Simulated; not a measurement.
`SC#C[TeH]` and `FC#C[TeH]` differ in one atom or group.

PBE0-D4/def2-TZVP geometries, multiplicity 1. Each molecule was computed in one conformer, which needn't be the lowest.

Elements past krypton have def2 core potentials.  Spin–orbit coupling is left out; it splits and shifts lone-pair levels of the heavy atoms by tenths of an eV.

| property | `SC#C[TeH]` |
| --- | --- |
| zero-point energy (PBE0-D4/def2-TZVP) / kJ/mol | 66.4 |
| HOMO energy (B3LYP/def2-TZVPP) / eV | -6.23 |
| size of the dipole moment (B3LYP/def2-TZVPP) / D | 0.83 |
| LUMO energy (PBE/def2-TZVPP) / eV | -1.74 |
| LUMO energy (ωB97M-V/def2-TZVPP) / eV | 0.96 |
| LUMO energy (PBE0/def2-TZVPP) / eV | -0.93 |

Problem. Give the same properties after the change, and the shifts. (An estimate is asked.)

Solution. The program gave:
```json
{"property": "zero-point energy (PBE0-D4/def2-TZVP) / kJ/mol", "`FC#C[TeH]`": "47.5", "shift": "-18.9"}
{"property": "HOMO energy (B3LYP/def2-TZVPP) / eV", "`FC#C[TeH]`": "-6.18", "shift": "0.05"}
{"property": "size of the dipole moment (B3LYP/def2-TZVPP) / D", "`FC#C[TeH]`": "0.83", "shift": "0.00"}
{"property": "LUMO energy (PBE/def2-TZVPP) / eV", "`FC#C[TeH]`": "-1.84", "shift": "-0.10"}
{"property": "LUMO energy (ωB97M-V/def2-TZVPP) / eV", "`FC#C[TeH]`": "0.89", "shift": "-0.07"}
{"property": "LUMO energy (PBE0/def2-TZVPP) / eV", "`FC#C[TeH]`": "-1.01", "shift": "-0.08"}
```

With PBE0 the HOMO rises by 0.05 eV and the LUMO falls by 0.08 eV, so the gap narrows by about 0.13 eV. PBE moves the HOMO by 0.12 eV and ωB97M-V by 0.01 eV. The zero-point energy changes by -18.9 kJ/mol with -3 modes. Dipoles are sizes alone; their direction can turn.

B3LYP here is the variant with VWN-RPA as its local correlation; programs differ in this.

Positive LUMOs are unbound, so they and the gaps depend on the basis.

Wall times of runs on species here (5 to 6 atoms): PBE0-D4/def2-TZVPP single point (2 runs), 2.2 to 3.2 s each; B97M-V/def2-TZVPP single point (2 runs), 7 to 9.5 s each; wB97M-V/def2-TZVPP single point (2 runs), 9 to 13 s each; PBE0-D4/def2-TZVP relaxation (2 runs), 23 to 34 s each; PBE0-D4/def2-TZVP vibrational analysis (2 runs), 65 s to 1.8 min each. They ran on 2 threads of Arm Neoverse V1. The hosts were shared, so the times are rough. The program was a development build.
